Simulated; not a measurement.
Reactions of FH₃OSiSn (`[F][Sn][O][SiH3]`).

Calculated with an electronic-structure code (gas phase, PBE0-D4/def2-TZVP geometries, no zero-point term in ΔE). CCSD(T)/CBS is the MP2 limit (def2-TZVPP, def2-QZVPP) plus CCSD(T) − MP2 in def2-TZVPP, frozen cores. This one scheme is used for every species. DFT in def2-TZVPP. def2 core potentials past Kr. For Br, Ge, Sn outer-core shells are correlated without core-valence functions, which leaves a few kJ/mol of doubt a bond. Scalar relativity is left out up to krypton. Each species was taken in one conformer, which may not be the lowest.

| reaction | CCSD(T)/CBS(def2) (kcal/mol) |
| --- | --- |
| `[F][Sn][O][SiH3]` + CH₃SH → `C[S][Sn][F]` + silanol | -0.9 |
| `[F][Sn][O][SiH3]` + `CC(C)C(C)C` → `CC(C)[SiH3]` + `CC(C)[O][Sn][F]` | 35.5 |
| `[F][Sn][O][SiH3]` + `CN(C)[SiH]` → `C[N](C)[Sn][F]` + `[SiH]O[SiH3]` | ? |
| `[F][Sn][O][SiH3]` + `OC(F)F` → `FC(F)O[SiH3]` + `[OH][Sn][F]` | 7.7 |
| `[F][Sn][O][SiH3]` + `N=C(N)O` → `N/C(O)=N\[SiH3]` + `[OH][Sn][F]` | 11.1 |
| `[F][Sn][O][SiH3]` + `[OH][Al]([OH])[Cl]` → `[OH][Al]([Cl])[O][SiH3]` + `[OH][Sn][F]` | ? |
| `[F][Sn][O][SiH3]` + HCl → `[F][Sn][Cl]` + silanol | -8.9 |
| `[F][Sn][O][SiH3]` + `[OH][Al]([OH])[Br]` → `[OH][Al]([Br])[O][SiH3]` + `[OH][Sn][F]` | 1.1 |
| `[F][Sn][O][SiH3]` + `SS` → `[SiH3]SS` + `[OH][Sn][F]` | ? |
| `[F][Sn][O][SiH3]` + `[OH][GeH2][SiH3]` → `[SiH3][O][GeH2][SiH3]` + `[OH][Sn][F]` | 1.9 |

Fill in the missing values. (An estimate is asked.)

Computed: `[F][Sn][O][SiH3]` + `CN(C)[SiH]` → `C[N](C)[Sn][F]` + `[SiH]O[SiH3]`: +6.9 kcal/mol; `[F][Sn][O][SiH3]` + `[OH][Al]([OH])[Cl]` → `[OH][Al]([Cl])[O][SiH3]` + `[OH][Sn][F]`: +1.1 kcal/mol; `[F][Sn][O][SiH3]` + `SS` → `[SiH3]SS` + `[OH][Sn][F]`: +13.1 kcal/mol.

Largest T1 diagnostic: 0.018, for `[OH][Sn][F]`.

Wall times of runs on species here (2 to 20 atoms): PBE0-D4/def2-TZVPP single point (25 runs), 0.2 to 8 s each on 2 to 4 threads, plus one NVIDIA H100 GPU for 2 of the runs; PBE0-D4/def2-TZVP vibrational analysis (20 runs), 1.5 s to 3.5 min each on 2 to 4 threads. They ran on various AMD EPYC, Arm Neoverse and Intel Xeon processors (where recorded). Some hosts and some GPUs were shared, and the program was a development build.
